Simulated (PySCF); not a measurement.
Isomers of C3H11NOSi, mass 105.061 u with the commonest isotopes. Method: PBE0-D3(BJ)/def2-SVP geometry optimisation, gas phase (PySCF). One conformer each, none proved a minimum here; rigid rotors.

Question: Order these by radius of gyration √(Σ m r²/M), smallest first.
A. `[CH3:1][O:2][SiH2:3][N:4]([CH3:5])[CH3:6]` with C1–O2–Si3–N4 -176°, O2–Si3–N4–C5 -84°
B. `[CH3:1][CH:2]([CH3:3])[O:4][SiH2:5][NH2:6]` with C1–C2–O4–Si5 -97°, C2–O4–Si5–N6 -138°, O4–Si5–N6–H -84° and 60°
C. `[CH3:1][N:2]([CH3:3])[Si@H:4]([CH3:5])[OH:6]` with C1–N2–Si4–C5 -20°, N2–Si4–O6–H 51°

Answer: C (1.797 Å), A (1.940 Å), B (2.008 Å).

Question: Order these by rotational constant B, largest first.
A. `[CH3:1][O:2][SiH2:3][N:4]([CH3:5])[CH3:6]` with C1–O2–Si3–N4 -176°, O2–Si3–N4–C5 -84°
B. `[CH3:1][N:2]([CH3:3])[Si@H:4]([CH3:5])[OH:6]` with C1–N2–Si4–C5 -20°, N2–Si4–O6–H 51°
C. `[CH3:1][CH:2]([CH3:3])[O:4][SiH2:5][NH2:6]` with C1–C2–O4–Si5 -97°, C2–O4–Si5–N6 -138°, O4–Si5–N6–H -84° and 60°

Answer: B (2325 MHz), A (1486 MHz), C (1435 MHz).

Question: Order these by out-of-plane moment Σ m c² = (Ia + Ib − Ic)/2, largest first.
A. `[CH3:1][CH:2]([CH3:3])[O:4][SiH2:5][NH2:6]` with C1–C2–O4–Si5 -97°, C2–O4–Si5–N6 -138°, O4–Si5–N6–H -84° and 60°
B. `[CH3:1][O:2][SiH2:3][N:4]([CH3:5])[CH3:6]` with C1–O2–Si3–N4 -176°, O2–Si3–N4–C5 -84°
C. `[CH3:1][N:2]([CH3:3])[Si@H:4]([CH3:5])[OH:6]` with C1–N2–Si4–C5 -20°, N2–Si4–O6–H 51°

Answer: B (32.80 u·Å²), C (17.86 u·Å²), A (14.36 u·Å²).

```csv
SMILES,point group,Ia (u·Å²),Ib (u·Å²),Ic (u·Å²),κ,μa (D),μb (D),μc (D)
CC(C)O[SiH2]N,C1,86.04,352.07,409.38,-0.91,0.14,0.93,0.01
CO[SiH2]N(C)C,near Cs,88.33,340.07,362.79,-0.96,0.07,0.07,0.05
CN(C)[Si@H](C)O,C1,139.72,217.37,321.37,-0.26,1.04,1.16,1.34
```

Timing: 3 timed runs behind this (PBE0-D3(BJ)/def2-SVP geometry optimisation; inputs of 17 atoms) took 90 s to 5.9 min of wall time each, on one thread of Arm Neoverse N1 (where recorded). Some hosts were shared with other jobs, which can slow a run.
